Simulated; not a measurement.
Results of a calculation; reference values are marked as such.
Cs IV, 52 electrons, occupied as [Kr] 4d10 5s2 5p4. Code: a radial shooting solver on a logarithmic mesh with Libxc functionals. Model: Dirac Kohn-Sham, PBE, spin-unpolarised, spherical densities, point nucleus; open shells are shared between the two j in proportion to 2j + 1.

X-ray form factor f0, the Fourier transform of the density (f0(0) = 52):

sin(theta)/lambda (1/angstrom)  f0 (electrons)
0.05                                    51.324
0.1                                     49.457
0.15                                    46.799
0.2                                     43.806
0.25                                    40.832
0.3                                     38.066
0.4                                     33.307
0.5                                     29.373
0.6                                     26.052
0.8                                     21.074
1                                       17.903
1.25                                    15.174
1.5                                     12.833
2                                        8.885

Run time: the calculation behind this took 0.13 s of wall time on one thread of Arm Neoverse V2. The host was shared with other jobs.
